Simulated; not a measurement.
Reactions of `C#C[SiH]1CS1`.

Isolated molecules relaxed with PBE0-D4/def2-TZVP; ΔE leaves out vibrations. CCSD(T)/CBS is the MP2 limit (def2-TZVPP, def2-QZVPP) plus CCSD(T) − MP2 in def2-TZVPP, frozen cores. This one scheme is used for every species, atoms too. DFT in def2-TZVPP. B3LYP here is the variant with VWN-RPA as its local correlation; programs differ in this. Open shells (•) are unrestricted, without spin–orbit coupling. Spin–orbit coupling would lower the free atoms: a little for C, S, Si. For Se outer-core shells are correlated without core-valence functions, so the limit isn't a true one: a few kJ/mol of doubt a bond, and 10 to 20 or more in all where bonds break to atoms. Scalar relativity is left out up to krypton. One conformer a species, not always the lowest.

```
                                        reaction  B3LYP-D4 (eV)  CCSD(T)/CBS(def2) (eV)
`C#C[SiH]1CS1` + H₂Se → `[SeH][SiH]1CS1` + `C#C`          -0.28                   -0.32
     `C#C[SiH]1CS1` + PH₃ → `P[SiH]1CS1` + `C#C`           0.15                    0.12
     `C#C[SiH]1CS1` + H₂O → `O[SiH]1CS1` + `C#C`          -0.65                   -0.62
         `C#C[SiH]1CS1` → 3 C• + 4 H• + S• + Si•          37.00                   37.11
      `C#C[SiH]1CS1` + H₂ → `C#C` + `C1[SiH2]S1`           0.21                    0.20
     `C#C[SiH]1CS1` + CH₄ → `C[SiH]1CS1` + `C#C`           0.43                    0.39
                `C#C[SiH]1CS1` → `C#CC1[SiH2]S1`           0.52                    0.59
 `C#C[SiH]1CS1` + CH₃OH → `C#COC` + `C1[SiH2]S1`           1.13                    1.29
     `C#C[SiH]1CS1` + NH₃ → `N[SiH]1CS1` + `C#C`          -0.22                   -0.22
```

Largest T1 diagnostic: 0.013, for `P[SiH]1CS1`.

Wall-clock times of runs on species here (2 to 10 atoms): PBE0-D4/def2-TZVPP single point (17 runs), 0.05 to 16 s each on 2 to 4 threads; PBE0-D4/def2-TZVP vibrational analysis (15 runs), 0.15 s to 11 min each on 2 threads. They ran on various AMD EPYC, Arm Neoverse and Intel Xeon processors (where recorded). Some hosts were shared, so the times are rough. The program was a development build.
